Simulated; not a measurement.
`C[SiH]([SiH3])[SbH2]` + H–F → `C[SiH](F)[SiH3]` + `[SbH3]` at 700 K and 1 bar (cleavage of the Si–Sb bond).

Isolated molecules relaxed with PBE0-D4/def2-TZVP; ΔE leaves out vibrations. CBS: MP2 limit from def2 TZ/QZ plus the TZ coupled-cluster correction, frozen cores. This one scheme is used for every species. def2 core potentials past Kr. For Sb outer-core shells are correlated without core-valence functions, which leaves a few kJ/mol of doubt a bond.

| species | CCSD(T)/CBS energy (Eh) | H − E (kJ/mol) | S (J/(mol·K)) |
| --- | --- | --- | --- |
| `C[SiH]([SiH3])[SbH2]` | -861.64112 | 322.3 | 560.1 |
| H–F | -100.39570 | 45.2 | 198.5 |
| `C[SiH](F)[SiH3]` | -720.28056 | 274.2 | 474.6 |
| `[SbH3]` | -241.78682 | 81.5 | 275.4 |

H − E and S are ideal-gas, rigid-rotor, harmonic terms from PBE0-D4/def2-TZVP, for one conformer and one mirror image of each species. 1 Eh = 2625.50 kJ/mol, R = 8.31446 J/(mol·K).

**Question.** By hand: ΔE, ΔH, ΔS and ΔG.

**Answer.** ΔE = (-720.28056) + (-241.78682) − (-861.64112) − (-100.39570) = -0.03056 Eh = -80.2 kJ/mol. Δ(H − E) = 274.2 + 81.5 − 322.3 − 45.2 = -11.8, so ΔH = -92.0 kJ/mol. ΔS = 474.6 + 275.4 − 560.1 − 198.5 = -8.6 J/(mol·K). ΔG = -92.0 − 700 × (-8.6)/1000 = -86.0 kJ/mol.

**Question.** By hand: the equilibrium constant, and the temperature at which ΔG would vanish if ΔH and ΔS stayed fixed.

**Answer.** log₁₀ K = −ΔG/(RT ln 10) = 6.4. ΔG = 0 at ΔH/ΔS = 10698 K, far beyond where these terms or the molecules hold.

The number of gas molecules stays the same, so ΔS is small and ΔH decides. A doubt of 5 kJ/mol in ΔE shifts log₁₀ K by 0.4 here. Other conformers and mirror images would add mixing entropy, several J/(mol·K) or more a flexible species. These are equilibria of isolated gas molecules and say nothing of rates. Largest T1 diagnostic: 0.014 (customary marks: 0.02 for closed shells, 0.045 for open ones).

Wall-clock times of runs on species here (2 to 13 atoms): PBE0-D4/def2-TZVP relaxation (4 runs), 0.76 to 65 s each; PBE0-D4/def2-TZVP vibrational analysis (4 runs), 1.2 s to 5.2 min each. They ran on 2 to 4 threads of Arm Neoverse N1 or Intel Xeon Platinum 8488C (where recorded). Some hosts were shared, so the times are rough. The program was a development build.
